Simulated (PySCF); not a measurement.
**A ladder of Hamiltonians for Rf⁸⁶⁺ (rutherfordium, charge +86)**

Occupied: 1s1/2, 2s1/2, 2p1/2, 2p3/2, 3s1/2, 3p1/2, 3p3/2. Hartree-Fock calculated with PySCF 2.14 in an even-tempered Gaussian basis (16 s from 17 bohr⁻², ratio 2.7; 14 p from 20 bohr⁻², ratio 2.7), Gaussian nucleus throughout. NR is non-relativistic, sf-X2C the spin-free one-electron X2C Hamiltonian, X2C adds the bare one-electron spin-orbit term, X2C-SNSO screens it by Boettger's factors, DC is four-component Dirac-Coulomb, and the Gaunt and Breit terms are added at first order (total energies over the DC spinors, levels after relaxing the spinors in that mean field). QED terms are absent. Levels marked empty are virtual spinors of this ion; the basis has s and p functions only, so 3d, which can lie below the n = 4 levels, is absent.

```tsv
Hamiltonian	E (hartree)	E − E(DC) (hartree)	CPU seconds
NR	-24618.1632	4130.9263	0.44
sf-X2C	-28525.8898	223.1997	0.34
X2C	-28731.7203	17.3691	0.34
X2C-SNSO	-28722.2629	26.8266	0.34
DC	-28749.0895	0.0000	17
DC+Gaunt	-28694.5313	54.5581	29
DC+Breit	-28699.4851	49.6043	79
```

| level (eV) | NR | sf-X2C | X2C | X2C-SNSO | DC | DC+Gaunt | DC+Breit |
| --- | --- | --- | --- | --- | --- | --- | --- |
| 1s1/2 | -138303.6 | -166222.0 | -166047.3 | -166055.3 | -166377.1 | -165560.6 | -165617.6 |
| 2s1/2 | -31024.1 | -39260.9 | -39208.7 | -39211.0 | -39270.4 | -39164.3 | -39174.0 |
| 2p1/2 | -30417.4 | -32753.0 | -38442.6 | -38281.8 | -38344.0 | -38174.2 | -38187.2 |
| 2p3/2 | -30417.4 | -32753.0 | -30972.0 | -31003.3 | -31038.4 | -30943.6 | -30957.2 |
| 3s1/2 | -12822.7 | -15360.0 | -15344.7 | -15345.4 | -15360.3 | -15333.2 | -15336.6 |
| 3p1/2 | -12559.5 | -13497.8 | -15013.9 | -14972.4 | -14989.3 | -14946.9 | -14951.2 |
| 3p3/2 | -12559.5 | -13497.8 | -13002.1 | -13010.9 | -13019.4 | -12994.6 | -12999.1 |
| 4s1/2 (empty) | -6819.1 | -7807.4 | -7803.4 | -7803.6 | -7808.8 | -7798.4 | -7799.9 |
| 4p1/2 (empty) | -6701.5 | -7116.0 | -7690.4 | -7674.6 | -7681.1 | -7664.9 | -7666.8 |
| 4p3/2 (empty) | -6701.5 | -7116.0 | -6929.1 | -6932.4 | -6935.3 | -6926.0 | -6927.9 |

| interval (eV) | X2C | X2C-SNSO | DC | DC+Gaunt | DC+Breit |
| --- | --- | --- | --- | --- | --- |
| 2p3/2 − 2p1/2 | 7471 | 7278 | 7306 | 7231 | 7230 |
| 3p3/2 − 3p1/2 | 2012 | 1962 | 1970 | 1952 | 1952 |
| 4p3/2 − 4p1/2 | 761.2 | 742.2 | 745.8 | 738.9 | 738.9 |

Weight of the small component: 1s1/2 0.171, 2s1/2 0.0419, 2p1/2 0.0420, 2p3/2 0.0338, 3s1/2 0.0161, 3p1/2 0.0160, 3p3/2 0.0137, 4s1/2 0.00777, 4p1/2 0.00794, 4p3/2 0.00676.

Koopmans' value for the highest occupied level at DC+Breit: 12999.1 eV, against an ionisation energy of 13010 ± 240 eV (theoretical estimate listed by NIST; NIST Atomic Spectra Database, ionization energies); the former lacks relaxation, correlation, QED and recoil.

The whole ladder took 130 s of wall time on 1 thread of Neoverse-N1 (shared host), launched as `OMP_NUM_THREADS=1 python relrun2.py TASK.json OUT` (a driver that calls PySCF for each Hamiltonian).
